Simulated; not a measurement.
Consider the ligand exchange at a Y–C bond: `[CH3][Y]([CH3])[CH3]` + NH₃ → `[CH3][Y]([CH3])[NH2]` + CH₄.

Gas-phase electronic energies from the program, PBE0-D4/def2-TZVP geometries. CBS: MP2 limit from def2 TZ/QZ plus the TZ coupled-cluster correction, frozen cores. This one scheme is used for every species. Functionals use def2-TZVPP. Elements past krypton have def2 core potentials. For Y outer-core shells are correlated without core-valence functions, which leaves a few kJ/mol of doubt a bond. Each species was taken in one conformer, which may not be the lowest.

`[CH3][Y]([CH3])[CH3]`:

```xyz
13

C     1.435   -0.923   -1.438
Y    -0.031    0.604   -0.439
C    -2.195   -0.275   -0.286
C     0.756    1.294    1.654
H     1.857   -0.581   -2.394
H     0.937   -1.880   -1.647
H     2.291   -1.146   -0.786
H    -2.951    0.287   -0.855
H    -2.548   -0.296    0.754
H    -2.237   -1.308   -0.657
H     0.985    2.368    1.717
H     1.679    0.766    1.930
H     0.023    1.089    2.447
```

NH₃:

Cartesian coordinates in Å:
```
N -0.009 0.262 -0.105
H -0.931 -0.152 -0.052
H 0.560 -0.353 -0.674
H 0.379 0.243 0.830
```

`[CH3][Y]([CH3])[NH2]`:

Z-matrix (Å, degrees):
```
Y
C 1 2.363
N 1 2.132 2 118.0
C 1 2.363 2 116.4 3 149.4
H 1 2.855 2 101.8 3 -3.6
H 1 2.858 2 133.3 3 7.5
H 2 1.101 1 110.1 3 -73.3
H 2 1.099 1 113.1 3 168.8
H 2 1.098 1 115.2 3 45.9
H 4 1.099 1 112.2 2 2.6
H 4 1.099 1 112.1 2 -117.0
H 4 1.100 1 114.0 2 123.1
```

CH₄:

Cartesian coordinates in Å:
```
C 0.000 0.000 0.000
H -0.569 0.618 0.694
H 0.799 0.593 -0.444
H -0.660 -0.366 -0.786
H 0.430 -0.845 0.536
```

```tsv
species	BHLYP-D4 energy (Eh)
`[CH3][Y]([CH3])[CH3]`	-157.92363
NH₃	-56.54789
`[CH3][Y]([CH3])[NH2]`	-174.01891
CH₄	-40.50336
```

Task: Work out ΔE.

Result: ΔE = (-174.01891) + (-40.50336) − (-157.92363) − (-56.54789) = -0.05075 Eh = -1.38 eV. CCSD(T)/CBS gives -1.34 eV.

Largest T1 diagnostic among the species: 0.012.

At CCSD(T), def2-SVP lies −0.21 eV from the extrapolated value and def2-TZVPP −0.02 eV. From BLYP to BHLYP (50 % exact exchange), in def2-TZVPP and without D4, ΔE moves by −0.04 eV.

Wall-clock times of runs on species here (4 to 13 atoms): PBE0-D4/def2-TZVPP single point (4 runs), 0.25 to 2.9 s each; BHLYP-D4/def2-TZVPP single point (4 runs), 0.25 to 3.3 s each; CCSD(T)/def2-SVP single point (4 runs), 0.2 to 9.5 s each; CCSD(T)/def2-TZVPP single point (4 runs), 0.55 s to 3.8 min each; PBE0-D4/def2-TZVP relaxation (4 runs), 0.85 s to 2.3 min each; PBE0-D4/def2-TZVP vibrational analysis (4 runs), 1.7 s to 2.2 min each. They ran on 2 to 4 threads of various AMD EPYC, Arm Neoverse and Intel Xeon processors (where recorded). Some hosts were shared, and the program was a development build.
